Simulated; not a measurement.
All-electron atom: Ra32+ in [Kr] 4d10 4f10 (the NIST ground configuration).

Calculated with a radial shooting solver on a logarithmic mesh with Libxc functionals: non-relativistic Kohn-Sham, BLYP, spin-polarised, spherical densities, point nucleus; open shells are filled with parallel spins first (spin-orbit coupling, left out, can overturn this in heavy ions); relativity is left out, which matters for an element this heavy.

Energy parts (hartree):
total: -22598.2430
kinetic: 22595.2528
electron-nucleus: -51464.8253
Hartree: 6637.3193
exchange-correlation: -365.9897

Orbitals (lengths in bohr, moments of r in powers of bohr):
orbital  occ.  eigenvalue (hartree)      <r^2>  <1/r>      <r>
1s down     1             -3403.278  0.0003947  87.45  0.01719
1s up       1             -3403.277  0.0003947  87.45  0.01719
2s up       1             -615.2604   0.006081  20.70  0.07206
2s down     1             -615.2460   0.006080  20.70  0.07205
2p up       3             -595.6018   0.004470  20.74  0.06079
2p down     3             -595.5936   0.004470  20.74  0.06079
3s up       1             -179.8766    0.03674  8.132   0.1797
3s down     1             -179.6375    0.03670  8.139   0.1796
3p up       3             -170.3936    0.03358  8.094   0.1705
3p down     3             -170.1775    0.03353  8.100   0.1704
3d up       5             -152.7053    0.02551  8.036   0.1480
3d down     5             -152.5520    0.02546  8.042   0.1479
4s up       1             -69.23333     0.1590  3.764   0.3764
4s down     1             -68.99461     0.1593  3.758   0.3768
4p up       3             -64.91020     0.1588  3.697   0.3749
4p down     3             -64.67005     0.1592  3.690   0.3754
4d up       5             -56.92620     0.1553  3.565   0.3685
4d down     5             -56.67712     0.1558  3.557   0.3691
4f up       7             -46.13407     0.1391  3.359   0.3479
4f down     3             -45.84655     0.1399  3.353   0.3488
5s up       0             -36.02027     0.5339  2.008   0.6927
5s down     0             -35.91830     0.5364  2.002   0.6944
5p up       0             -34.09911     0.5543  1.957   0.7047
5p down     0             -34.00057     0.5571  1.951   0.7065

The highest occupied level is 4f down at -1247.5 eV. The density falls to 0.001 e/bohr^3 at r = 1.12 bohr. Virial ratio -V/T = 2.00013. Summed over all electrons, <r^2> = 4.790 bohr^2, which gives a Langevin (diamagnetic) susceptibility term of -3.79 x 10^-6 cm^3/mol. The electron density at the nucleus is 4.907e+05 e/bohr^3.

The calculation behind this took 0.16 s of wall time on one thread (processor not recorded).
